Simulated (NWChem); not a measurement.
|  | SMILES | formula | geometry optimised at |
|---|---|---|---|
| A | [SiH3]CC(F)F | C2H6F2Si | PBE0/def2-SVP |
| B | Cl[SiH]1COC1 | C2H5ClOSi | B3LYP/6-31G* (spherical d) |
| C | C[Si@H](F)CF | C2H6F2Si | PBE0/def2-SVP |
| D | FC[SiH2]CF | C2H6F2Si | PBE0/def2-SVP |

### Question
Rank by dipole moment, lowest first, as NWChem gives it at r2SCAN/def2-TZVP. Flexible species stand in one conformer each, which need not be the lowest.

### Answer
B (0.19 D), D (1.38 D), A (2.16 D), C (2.98 D)
